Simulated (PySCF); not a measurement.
Compound: C₆H₉BFN.
Numbering: `[BH3-:1][NH2+:2][c:3]1[cH:4][cH:5][cH:6][cH:7][c:8]1[F:9]` (hydrogens: H10, H11, H12 on B1; H13, H14 on N2; H15 on C4; H16 on C5; H17 on C6; H18 on C7)

Method used: PBE0-D3(BJ)/def2-SVP geometry optimisation, gas phase in PySCF.

Task: List the bond lengths, angles and torsions at this level.

Result: 
```tsv
bond	length (Å)
B1–N2	1.653
N2–C3	1.435
C3–C4	1.392
C4–C5	1.392
C5–C6	1.395
C6–C7	1.393
C7–C8	1.387
C8–F9	1.337
C3–C8	1.393
B1–H10, B1–H11, B1–H12	1.223
N2–H13, N2–H14	1.021
C4–H15	1.091
C5–H16	1.092
C6–H17	1.092
C7–H18	1.091
```

Bonds in one row agree within 0.01 Å and their mean is given. A selection of angles:
```tsv
angle	degrees
B1–N2–C3	115.5
N2–C3–C4	121.6
N2–C3–C8	119.2
C4–C3–C8	119.2
C3–C4–C5	119.9
C4–C5–C6	120.2
C5–C6–C7	120.3
C6–C7–C8	118.7
C7–C8–F9	120.2
C3–C8–C7	121.7
C3–C8–F9	118.1
H13–N2–B1	107.2
H13–N2–C3	110.6
H14–N2–B1	107.4
H14–N2–C3	109.0
```

Torsions: B1–N2–C3–C4 -65° (synclinal). The mirror-image conformer, all signs reversed, is as good.

The 6-membered ring C3–C4–C5–C6–C7–C8 has internal angles of 118.7° to 121.7°; it is planar, 0.00 Å rms from its mean plane, widest ring torsion 1°. N2 (nitrogen bonded to B, C and 2 H) is distorted tetrahedral (angles from 106.8° to 115.5°). B1 (four-coordinate boron) is distorted tetrahedral (angles from 103.9° to 114.1°). Of the pairs four or more bonds apart, those above aside, C4···H12 is among the closest relative to their van der Waals radii: 2.96 Å, 102 % of the sum of Bondi's values. H14 on N2 lies 2.22 Å from F9, 4 bonds away (angle at H 109°; Bondi radii sum to 2.67 Å).

Point group: C1 (no symmetry element, even within 0.4 Å). Stationary, but not proved a minimum. One conformer, not necessarily the lowest.

The PBE0-D3(BJ)/def2-SVP geometry optimisation behind this (18 atoms in its input) took 5.6 min (wall time) on one thread (processor not recorded).
